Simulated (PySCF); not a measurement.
Task: Give a PBE0-D3(BJ)/def2-SVP geometry of InChI=1S/C2H9FGeSi/c1-5(2,3)4/h1-2,4H3.

Result: 
Z-matrix in Å and degrees, rows numbered from 1:
```
C 
Si  1  1.8678
C   2  1.8677  1  111.81
F   2  1.6411  1  107.63  3  -118.05
Ge  2  2.3832  1  111.48  3   125.06
H   1  1.1018  2  110.40  3    58.47
H   1  1.1004  2  111.40  3   178.71
H   1  1.1016  2  110.52  3   -61.09
H   3  1.1013  2  111.11  1   -51.43
H   3  1.1021  2  110.29  1    68.40
H   3  1.1005  2  110.97  1  -172.08
H   5  1.5407  2  111.62  1    63.86
H   5  1.5439  2  110.15  1   -55.68
H   5  1.5414  2  111.49  1  -175.03
```

Si2 (fluorine-bound silicon) is tetrahedral (angles from 106.9° to 111.8°). Ge5 (germanium bonded to Si and 3 H) is tetrahedral (angles from 107.6° to 111.6°).

Theory: PySCF, PBE0-D3(BJ)/def2-SVP geometry optimisation, gas phase.

Point group: near Cs, missed by 0.32 Å at most; the miss may be what the optimiser left on a soft mode. No frequency check.

Hardware: one thread, Intel Xeon Platinum 8488C (x86_64), no GPU, shared host with 96 logical CPUs at a one-minute load of 50. Cost: 1.9 min wall, 0.54 GiB resident at most. These figures are those of the optimisation.
